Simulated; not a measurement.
Computed with an electronic-structure code on PBE0-D4/def2-TZVP structures; ΔE is electronic, products minus reactants. CCSD(T)/CBS is the MP2 limit (def2-TZVPP, def2-QZVPP) plus CCSD(T) − MP2 in def2-TZVPP, frozen cores. Functionals use def2-TZVPP. For Ga outer-core shells are correlated without core-valence functions, which leaves a few kJ/mol of doubt a bond. Scalar relativity is left out up to krypton. Each species was taken in one conformer, which may not be the lowest.

`[OH][Ga]([F])[CH2][SiH3]` + `F[SiH](Cl)O[SiH3]` → `[OH][Ga]([F])[O][SiH3]` + `F[SiH](Cl)C[SiH3]`  (redistribution)

| level | ΔE (kJ/mol) |
| --- | --- |
| ωB97X-V | 58.4 |
| SCS-MP2/def2-QZVPP | 61.4 |

(1) What does CCSD(T)/CBS give? (Best estimate.)

Largest T1 diagnostic among the species: 0.014.

Results:

(1) The calculation gave: +66.5 kJ/mol. The listed levels differ from it by -8.1, -5.1 kJ/mol.

CCSD(T)/CBS has its own doubt, a few kJ/mol and more with outer-core shells, so smaller differences from it don't rank the levels.

Wall-clock times of runs on species here (9 to 11 atoms): PBE0-D4/def2-TZVPP single point (4 runs), 2.8 to 4.2 s each; CCSD(T)/def2-TZVPP single point (4 runs), 1.9 to 5.1 min each. They ran on 4 threads of various Arm Neoverse and Intel Xeon processors. The hosts were shared with other jobs. The program was a development build.
